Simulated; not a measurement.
CH₈GaNSi, SMILES `C[N]([SiH3])[GaH2]`, one more setting.

```yaml
crystal:
  periodic: [false, false, false]
  atoms:
    - {symbol: C, position_ang: [-0.275294, 1.331581, -0.572320]}
    - {symbol: N, position_ang: [-0.068756, -0.036416, -0.111222]}
    - {symbol: Si, position_ang: [0.802824, -0.218404, 1.367512]}
    - {symbol: Ga, position_ang: [-0.717169, -1.451468, -1.085730]}
    - {symbol: H, position_ang: [0.676514, 1.847494, -0.749352]}
    - {symbol: H, position_ang: [-0.838769, 1.924570, 0.158643]}
    - {symbol: H, position_ang: [-0.836349, 1.349563, -1.510184]}
    - {symbol: H, position_ang: [0.909638, -1.666488, 1.676651]}
    - {symbol: H, position_ang: [0.113523, 0.483092, 2.489883]}
    - {symbol: H, position_ang: [2.169237, 0.372833, 1.265697]}
    - {symbol: H, position_ang: [-1.475759, -1.049527, -2.392827]}
    - {symbol: H, position_ang: [-0.459640, -2.886850, -0.536753]}
basis:
  gaussian: {orbitals: x2c-TZVPPall}
hamiltonian: {xc: {name: HF}}
correlation: {method: mp2}
output: {forces: true}
```

```sh
$ dft run in.yaml --threads 4 --pin off --events-out ev --progress --plain --max-ram 10444MiB
```

It prints (some lines left out):

```
Functional definition: HF
1549 factors; integrals over basis functions are off by at most 9.6e-4 eV
mean field evaluation 1: about -63366.1899 eV, gradient 3.9e1 eV
mean field evaluation 2: about -63366.3889 eV, gradient 3.9e1 eV
mean field evaluation 4: about -63370.2169 eV, gradient 4.8e0 eV
mean field evaluation 8: about -63370.2953 eV, gradient 3.2e-1 eV
mean field -63370.29559446 eV, -2328.8154091671 hartree, gradient 2.8e-6 eV, S^2 0.000000; 0 other end points of the search recorded, 0 dependent functions left out
16 core orbitals not correlated: weight in the atoms' cores, before any rotation towards them, 1.000 or more for the frozen orbitals, at most 0.000 for the correlated occupied ones
reference -63370.29559446 eV, -2328.8154091671 hartree; 17, 17 occupied and 231, 231 virtual orbitals, 1549 factors
second order -20.83398270 eV of doubles, -0.00000000 eV of singles
mean field evaluation 16: about -63370.0596 eV, gradient 1.1e0 eV
Total energy: -63391.12957716 eV, -2329.5810439097 hartree
Relativity: scalar
Atom 0 at    -0.275294     1.331581    -0.572320 Å, force    -0.076230     0.436282    -0.165188 eV/Å
Atom 1 at    -0.068756    -0.036416    -0.111222 Å, force    -0.105419    -0.386554    -0.144172 eV/Å
Atom 2 at     0.802824    -0.218404     1.367512 Å, force     0.210483    -0.062789     0.357357 eV/Å
Atom 3 at    -0.717169    -1.451468    -1.085730 Å, force    -0.072855    -0.141320    -0.110672 eV/Å
Atom 4 at     0.676514     1.847494    -0.749352 Å, force    -0.111696    -0.083199     0.027579 eV/Å
Atom 5 at    -0.838769     1.924570     0.158643 Å, force     0.070143    -0.093012    -0.081812 eV/Å
Atom 6 at    -0.836349     1.349563    -1.510184 Å, force     0.068642    -0.008697     0.114998 eV/Å
Atom 7 at     0.909638    -1.666488     1.676651 Å, force    -0.015694     0.198950    -0.044732 eV/Å
Atom 8 at     0.113523     0.483092     2.489883 Å, force     0.090763    -0.084715    -0.160619 eV/Å
Atom 9 at     2.169237     0.372833     1.265697 Å, force    -0.190617    -0.069030     0.007671 eV/Å
Atom 10 at    -1.475759    -1.049527    -2.392827 Å, force     0.207233    -0.106057     0.356856 eV/Å
Atom 11 at    -0.459640    -2.886850    -0.536753 Å, force    -0.074754     0.400142    -0.157267 eV/Å
Dipole moment:    -0.071806     0.104585    -0.129360 e Å
```

It took 14 s on 4 threads of an Arm Neoverse V2 on a shared host, with 0.81 GiB of host memory at the peak.
